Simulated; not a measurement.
The numbers below are computed, except where a source is named.
Problem. Coulomb parameter of the 4f shell of the samarium ion Sm3+ in the model configuration [Xe] 4f4 6s1, as a second difference U = [E(n + 1) + E(n - 1) - 2 E(n)] / (1)^2 with all orbitals relaxed. "Bare": the charge of the atom changes with n. "Screened": the 6s shell takes up the change at fixed total charge, which measures U(4f,4f) + U(6s,6s) - 2 U(4f,6s). Level of theory: scalar-relativistic Kohn-Sham, PBE, spin-unpolarised, spherical densities, point nucleus (a radial shooting solver on a logarithmic mesh with Libxc functionals). Estimate both.

Solution. U(bare) = 19.669 eV, U(screened by 6s) = 8.460 eV, against the Slater integral F0(4f,4f) = 29.546 eV with frozen orbitals.

Time and hardware: 5 timed runs behind this needed 0.14 to 0.15 s of wall time each (median 0.14 s), on one thread (processor not recorded).
